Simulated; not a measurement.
Reactions of C₅H₁₀, SMILES `CC1(C)CC1`.

Program: an electronic-structure code. Geometries: PBE0-D4/def2-TZVP. ΔE: electronic, gas phase. CCSD(T)/CBS is the MP2 limit (def2-TZVPP, def2-QZVPP) plus CCSD(T) − MP2 in def2-TZVPP, frozen cores. This one scheme is used for every species, atoms too. Functionals use def2-TZVPP. Open shells (•) are unrestricted, without spin–orbit coupling. Spin–orbit coupling would lower the free atoms: a little for C. Bonds to Ga, Na are less sure, by a few kJ/mol each and by 10 to 20 or more in all where they break to atoms, as the def2 sets lack core-valence functions. Scalar relativity is left out up to krypton. Each species was taken in one conformer, which may not be the lowest.

```csv
reaction,PBE0-D4 (kJ/mol),ωB97M-V (kJ/mol),PBE-D4 (kJ/mol),CCSD/CBS(def2) (kJ/mol)
`CC1(C)CC1` + `[OH][Ga]([Cl])[Cl]` → `C[O][Ga]([Cl])[Cl]` + `CC1CC1`,68,69,65,70
`CC1(C)CC1` → `CC1CC1` + `[CH2]` (triplet),442,448,450,435
`CC1(C)CC1` → `CC1CCC1`,5,4,6,3
`CC1(C)CC1` + `[Na][SH]` → `C[S][Na]` + `CC1CC1`,49,52,45,53
`CC1(C)CC1` + `BO[SiH](O)F` → `CBO[SiH](O)F` + `CC1CC1`,-52,-50,-53,-47
`CC1(C)CC1` → `C=CC(C)C`,0,-9,-6,-17
`CC1(C)CC1` + `OBCCl` → `COBCCl` + `CC1CC1`,73,73,71,73
`CC1(C)CC1` → `C[C@H]1C[C@@H]1C`,3,4,2,4
`CC1(C)CC1` + H₂O → `CC1(O)CC1` + CH₄,30,28,26,37
`CC1(C)CC1` → 5 C• + 10 H•,6111,6071,6174,5975
```

Question: Give the CCSD(T)/CBS values in the same order. (Estimate.)

Answer: Computed: 72, 447, 3, 53, -46, -18, 75, 4, 38, 6047 kJ/mol.

Largest T1 diagnostic: 0.013, for `C[O][Ga]([Cl])[Cl]`.

Wall-clock times of runs on species here (3 to 15 atoms): PBE-D4/def2-TZVPP single point (17 runs), 0.25 to 5 s each; B97M-V/def2-TZVPP single point (11 runs), 0.55 to 17 s each; PBE0-D4/def2-TZVP relaxation (17 runs), 0.8 to 66 s each; CCSD(T)/def2-TZVPP single point (17 runs), 0.3 s to 20 min each. They ran on 2 to 4 threads of various AMD EPYC, Arm Neoverse and Intel Xeon processors (where recorded). Some hosts were shared, so the times are rough. The program was a development build.
